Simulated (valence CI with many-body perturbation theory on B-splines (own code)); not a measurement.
Level structure of Lr XC

Computed by relativistic CI+MBPT: four valence electrons over a frozen Dirac-Fock core [Ne], radial functions for each j: 11 s, 11 p, 10 d, 8 f, 5 g, 2 h, with the one-electron correlation potential Σ1, the two-electron term Σ2, the three-electron term Σ3, Breit, model QED; selected CI, second order for the rest, scaled by the run's own slope (own B-spline code, finite nucleus).

The last digits are not significant, and no measured levels were compared; by estimate large intervals hold to a few tenths of a per cent, small ones and those within an open d or f shell to about a per cent. Among the levels kept, up to 660 cm⁻¹ of a level comes from second order outside the variational space, and about a tenth of that is noise between levels of different J, which matters for small intervals.

Levels 1 to 45 of 169, with energies above the lowest level, (3s^2 3p1/2^2) J=0. "Leading %" is the weight of the configuration and term that name the level; weights of strongly mixed levels are sums over their largest components and can fall short. In the jj column 3d3/2^4 stands for four electrons in 3d with j = 3/2. Lifetimes count E1, E2, E3, M1 and M2 decay at the calculated energies, and are blank where another channel may lead or the interval is too uncertain; long ones can be off by a factor of two.

| No. | Configuration | Term | J | E (eV) | Leading % | Leading jj | g | Lifetime |
| --- | --- | --- | --- | --- | --- | --- | --- | --- |
| 1 | 3s2 3p2 | 3P | 0 | 0.0 | 67 | 3s^2 3p1/2^2 (100 %) |  |  |
| 2 | 3s2 3p2 | 3P | 1 | 1865.9 | 100 | 3s^2 3p1/2 3p3/2 (100 %) | 1.476 | 27.5 ps |
| 3 | 3s2 3p2 | 1D | 2 | 1878.3 | 66 | 3s^2 3p1/2 3p3/2 (100 %) | 1.137 | 313 ps |
| 4 | 3s 3p3 | 3P° | 2 | 2163.5 | 48 | 3s 3p1/2^2 3p3/2 (96 %) | 1.462 | 13.6 ps |
| 5 | 3s 3p3 | 1P° | 1 | 2195.5 | 22 | 3s 3p1/2^2 3p3/2 (69 %) | 1.023 | 118 fs |
| 6 | 3s2 3p 3d | 3F° | 2 | 2201.1 | 73 | 3s^2 3p1/2 3d3/2 (97 %) | 0.752 | 35.0 ps |
| 7 | 3s2 3p 3d | 3D° | 1 | 2283.8 | 35 | 3s^2 3p1/2 3d3/2 (69 %) | 0.912 | 8.12 fs |
| 8 | 3s 3p2 3d | 3D | 1 | 2506.5 | 48 | 3s 3p1/2^2 3d3/2 (100 %) | 0.460 | 7.29 ps |
| 9 | 3s 3p2 3d | 3D | 2 | 2518.8 | 30 | 3s 3p1/2^2 3d3/2 (100 %) | 1.082 | 7.02 ps |
| 10 | 3s2 3p 3d | 3P° | 2 | 2604.3 | 48 | 3s^2 3p1/2 3d5/2 (99 %) | 1.266 | 494 fs |
| 11 | 3s2 3p 3d | 3F° | 3 | 2608.5 | 46 | 3s^2 3p1/2 3d5/2 (100 %) | 1.084 | 604 fs |
| 12 | 3s 3p2 3d | 3D | 3 | 2903.0 | 39 | 3s 3p1/2^2 3d5/2 (100 %) | 1.312 | 587 fs |
| 13 | 3s 3p2 3d | 3D | 2 | 2925.9 | 26 | 3s 3p1/2^2 3d5/2 (100 %) | 1.031 | 554 fs |
| 14 | 3s2 3p2 | 3P | 2 | 3758.1 | 66 | 3s^2 3p3/2^2 (99 %) | 1.303 | 6.63 ps |
| 15 | 3s2 3p2 | 1S | 0 | 3789.0 | 66 | 3s^2 3p3/2^2 (99 %) |  | 8.31 ps |
| 16 | 3s 3p3 | 3D° | 2 | 4010.1 | 50 | 3s 3p1/2 3p3/2^2 (94 %) | 1.496 | 88.8 fs |
| 17 | 3s 3p3 | 3D° | 3 | 4040.8 | 95 | 3s 3p1/2 3p3/2^2 (95 %) | 1.291 | 130 fs |
| 18 | 3s 3p3 | 3P° | 0 | 4051.4 | 76 | 3s 3p1/2 3p3/2^2 (76 %) |  | 93.7 fs |
| 19 | 3s 3p3 | 1D° | 2 | 4069.6 | 44 | 3s 3p1/2 3p3/2^2 (58 %) | 1.103 | 43.6 fs |
| 20 | 3s 3p3 | 3P° | 1 | 4075.1 | 22 | 3s 3p1/2 3p3/2^2 (66 %) | 1.220 | 65.5 fs |
| 21 | 3s 3p3 | 3P° | 1 | 4099.8 | 35 | 3s 3p1/2 3p3/2^2 (99 %) | 1.306 | 12.6 fs |
| 22 | 3s2 3p 3d | 3F° | 3 | 4126.5 | 49 | 3s^2 3p3/2 3d3/2 (95 %) | 1.055 | 19.2 fs |
| 23 | 3s2 3p 3d | 3P° | 0 | 4145.6 | 76 | 3s^2 3p3/2 3d3/2 (76 %) |  | 11.6 fs |
| 24 | 3s2 3p 3d | 3P° | 1 | 4146.0 | 35 | 3s^2 3p3/2 3d3/2 (66 %) | 1.130 | 8.82 fs |
| 25 | 3s 3p3 | 1D° | 2 | 4149.3 | 33 | 3s^2 3p3/2 3d3/2 (52 %) | 1.040 | 7.32 fs |
| 26 | 3s 3p2 3d | 5F | 2 | 4329.2 | 36 | 3s 3p1/2 3p3/2 3d3/2 (89 %) | 1.073 | 486 fs |
| 27 | 3s 3p2 3d | 5D | 0 | 4336.4 | 77 | 3s 3p1/2 3p3/2 3d3/2 (97 %) |  | 2.32 ps |
| 28 | 3s 3p2 3d | 5D | 1 | 4339.3 | 47 | 3s 3p1/2 3p3/2 3d3/2 (100 %) | 1.078 | 636 fs |
| 29 | 3s 3p2 3d | 5F | 3 | 4348.3 | 39 | 3s 3p1/2 3p3/2 3d3/2 (99 %) | 1.095 | 552 fs |
| 30 | 3s 3p2 3d | 3G | 4 | 4375.2 | 33 | 3s 3p1/2 3p3/2 3d3/2 (99 %) | 1.114 | 5.36 ps |
| 31 | 3p4 | 3P | 2 | 4377.3 | 32 | 3s 3p1/2 3p3/2 3d3/2 (49 %) | 1.249 | 60.5 fs |
| 32 | 3s 3p2 3d | 3F | 2 | 4393.3 | 48 | 3s 3p1/2 3p3/2 3d3/2 (82 %) | 0.899 | 40.6 fs |
| 33 | 3p4 | 1S | 0 | 4402.0 | 36 | 3p1/2^2 3p3/2^2 (54 %) |  | 53.0 fs |
| 34 | 3s 3p2 3d | 3D | 3 | 4409.6 | 26 | 3s 3p1/2 3p3/2 3d3/2 (99 %) | 1.108 | 16.9 fs |
| 35 | 3s 3p2 3d | 3P | 1 | 4417.9 | 24 | 3s 3p1/2 3p3/2 3d3/2 (99 %) | 1.349 | 15.9 fs |
| 36 | 3s 3p2 3d | 3G | 3 | 4420.9 | 30 | 3s 3p1/2 3p3/2 3d3/2 (99 %) | 1.039 | 15.9 fs |
| 37 | 3s 3p2 3d | 3D | 1 | 4422.9 | 44 | 3s 3p1/2 3p3/2 3d3/2 (100 %) | 1.025 | 14.7 fs |
| 38 | 3s 3p2 3d | 3D | 2 | 4430.3 | 17 | 3s 3p1/2 3p3/2 3d3/2 (80 %) | 1.229 | 10.6 fs |
| 39 | 3s2 3d2 | 3F | 2 | 4461.4 | 22 | 3s 3p1/2 3p3/2 3d3/2 (49 %) | 0.978 | 8.12 fs |
| 40 | 3s2 3p 3d | 3F° | 4 | 4461.8 | 99 | 3s^2 3p3/2 3d5/2 (99 %) | 1.223 | 16.8 ps |
| 41 | 3s 3p2 3d | 3D | 1 | 4469.0 | 36 | 3s 3p1/2 3p3/2 3d3/2 (99 %) | 0.993 | 7.79 fs |
| 42 | 3s2 3d2 | 3P | 0 | 4474.4 | 25 | 3s^2 3d3/2^2 (38 %) |  | 9.93 fs |
| 43 | 3s2 3p 3d | 1D° | 2 | 4478.6 | 44 | 3s^2 3p3/2 3d5/2 (99 %) | 1.194 | 678 fs |
| 44 | 3s2 3p 3d | 3D° | 3 | 4506.7 | 68 | 3s^2 3p3/2 3d5/2 (98 %) | 1.203 | 296 fs |
| 45 | 3s2 3d2 | 3F | 2 | 4521.0 | 33 | 3s 3p1/2 3p3/2 3d3/2 (48 %) | 0.889 | 5.40 fs |

The ionisation energy to 3s2 3p 2P°_1/2 of the next ion comes out as 15349 eV (NIST: 15300 ± 300 eV (theoretical)). All 169 levels together are meant to be complete up to 6923.2 eV.

A run of the calculation behind this took 1.9 min (wall time) on one thread of Arm Neoverse V2. The host was shared with other jobs.
